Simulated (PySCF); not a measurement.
**Two probes of the same atoms: core binding energy and nuclear shielding**

C5H7FNP.
Numbering: `[CH3:1][CH2:2][n:3]1[cH:4][p:5][c:6]([F:7])[cH:8]1`

Binding energies: PySCF 2.14.0, delta-SCF UKS SCAN, pcX-2 on the ionised atom, pcseg-1 elsewhere, spin-free X2C. Shieldings: GIAO PBE0/pcSseg-1, non-relativistic, same geometry.

| atom | isotropic shielding (ppm) |
| --- | --- |
| C1 | 164.8 |
| C2 | 133.1 |
| C4 | 31.5 |
| C6 | -6.0 |
| C8 | 64.9 |

**Question.** What are the C 1s binding energies of these atoms?

**Answer.** 
```csv
atom,environment,C 1s (eV),isotropic shielding (ppm)
C4,aromatic CH next to a ring nitrogen,290.71,31.5
C8,aromatic CH next to a ring nitrogen,290.96,64.9
C1,methyl carbon,291.20,164.8
C6,aromatic C–F carbon,291.94,-6.0
C2,sp3 carbon bound to nitrogen,292.38,133.1
```

**Question.** Among the listed atoms, is the one with the highest binding energy also the least shielded?

**Answer.** No. The highest binding energy is at C2 (292.38 eV, shielding 133.1 ppm), the lowest shielding at C6 (-6.0 ppm, 291.94 eV).

By binding energy: C4 < C8 < C1 < C6 < C2. By shielding: C6 < C4 < C8 < C2 < C1.

Isolated species at its PBE0-D3(BJ)/def2-SVP geometry (one conformer only).

Shape of the structure used: `[CH3:1][CH2:2][n:3]1[cH:4][p:5][c:6]([F:7])[cH:8]1`: C1–C2–N3–C4 -92°.

Time and hardware: of two timed runs behind this (inputs of 15 atoms), the shorter needed 59 s of wall time and the longer 3.5 min, on one thread of Arm Neoverse N1. For example: PBE0/pcSseg-1 NMR shielding, 59 s. The hosts were shared, so the times are rough.
